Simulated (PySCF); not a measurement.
Heteronuclear NMR

Atom-mapped SMILES (the numbers label the heavy atoms): `[cH:1]1[cH:2][cH:3][n:4]2[cH:5][cH:6][n:7][c:8]2[cH:9]1`. Hydrogens are named by the atom that carries them.

PySCF calculation with J couplings at B3LYP/pcJ-1 (without the spin–dipole term), geometry from PBE0-D3(BJ)/def2-SVP and GIAO PBE0/pcSseg-1 shieldings; non-relativistic Hamiltonian, single conformer, in vacuum.

Task: What are the 15N shifts?

Result: 
```tsv
atoms	environment	σ (ppm)	δ (ppm)
N7	pyridine-type nitrogen of an azole	-18.9	-133.1
N4	pyrrole-type ring nitrogen	29.7	-177.6
```

Shieldings were converted by a linear fit to measured shifts: 15N: δ = -150.45 − 0.916σ (rms 7.2 ppm, 79 shifts vs CH3NO2, solution or neat liquid). Occasional misses reach two or three times the rms, and more in compound classes unlike the fitted ones. Couplings are scaled by factors fitted to measured values: 3J(H,H) × 0.91 (rms 0.4 Hz, 0.5 with 2 outliers); all others are unscaled and can be 10–30 % off.

Couplings (the largest are listed; each averaged over equivalent pairs): 2J(N7,H(C6)) = -11.9 Hz, 2J(N4,H(C5)) = -4.9 Hz, 2J(N4,H(C3)) = -2.9 Hz, 3J(N4,H(C2)) = -5.2 Hz, 3J(N4,H(C6)) = -3.5 Hz, 3J(N4,H(C9)) = -3.2 Hz. Signs are for 15N, whose magnetogyric ratio is negative.

On a 500 MHz spectrometer 15N resonates near 50.7 MHz, so 1 ppm is 50.7 Hz.

Wall times with 15 atoms in the input: PBE0/pcSseg-1 NMR shielding, 23 s; B3LYP/pcJ-1 indirect spin-spin coupling, 49 s. They ran on one thread (processor not recorded). Each time covers all that its run computed.
